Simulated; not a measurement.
Am IV, 92 electrons, occupied as [Xe] 4f14 5d10 5f6 6s1.5 6p6 7s0.5 (fractional occupations, a model configuration). All-electron calculation, scalar-relativistic Kohn-Sham, exchange-only B88, spin-polarised, spherical densities, finite nucleus; open shells are filled with parallel spins first (spin-orbit coupling, left out, can overturn this in heavy ions); Fermi nuclear charge, rms radius 5.9048 fm. Program: a radial shooting solver on a logarithmic mesh with Libxc functionals.

Normalised radial functions P(r) = r R(r), r in bohr:

r         5d down    6d up
0.002139   0.0002   0.0001
0.002923   0.0005   0.0002
0.003993   0.0012   0.0004
0.005455   0.0027   0.0009
0.007453   0.0061   0.0019
0.01018    0.0134   0.0043
0.01391    0.0288   0.0092
0.019      0.0596   0.0190
0.02596    0.1169   0.0372
0.03518    0.2097   0.0667
0.04806    0.3429   0.1090
0.06566    0.4764   0.1511
0.08971    0.5062   0.1596
0.1226     0.2895   0.0889
0.1674    -0.2004  -0.0680
0.2287    -0.6695  -0.2127
0.3125    -0.6020  -0.1759
0.4269     0.1618   0.0828
0.5832     1.0399   0.3318
0.7968     1.2776   0.2636
1.089      0.8548  -0.1364
1.475      0.3541  -0.5586
2.015      0.0840  -0.7380
2.753      0.0103  -0.6078
3.761      0.0005  -0.3282
5.139      0.0000  -0.1058
7.02       0.0000  -0.0172
9.591      0.0000  -0.0011

5d down: eigenvalue -138.42 eV, 2 radial nodes at r = 0.149, 0.405 bohr, <r> = 0.820 bohr, 90 % of the charge inside 1.19 bohr. 6d up (empty): eigenvalue -24.278 eV, 3 radial nodes at r = 0.148, 0.392, 0.994 bohr, <r> = 2.38 bohr, 90 % of the charge inside 3.51 bohr.

Run time: the calculation behind this took 0.47 s of wall time on one thread of Arm Neoverse N1. The host was shared with other jobs, which can slow a run.
